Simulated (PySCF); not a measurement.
Electron correlation in Lr⁸⁴⁺ (lawrencium, charge +84)

[Ar] 3d1, 2D determinant. All numbers are calculated (PySCF 2.14, the non-relativistic Hamiltonian (point nucleus), in an even-tempered Gaussian basis (16 s from 32 bohr⁻², ratio 2.5; 10 p from 41 bohr⁻², ratio 2.5; 7 d from 41 bohr⁻², ratio 2.5; 4 f from 140 bohr⁻², ratio 2.7; 3 g from 210 bohr⁻², ratio 2.7)). Frozen: [Ne]; 9 electrons correlated; the 26 highest virtual orbitals of each spin left out.

```csv
level,correlation energy (mhartree)
CCSD,-787.79
(T),-4.97
CCSD(T),-792.76
```

Diagnostics: T1 = 0.00031, D1 = 0.0009, largest double amplitude 0.035.

A non-relativistic calculation at this Z misses sizeable relativistic shifts. Spin-orbit coupling, absent here, splits the open shell strongly.

Cost of the coupled-cluster step: 69 s of wall time on 2 threads of Neoverse-N1 (shared host), for 9 correlated electrons.

At this charge a non-relativistic calculation is a model, useful for the Z dependence of the correlation energy.
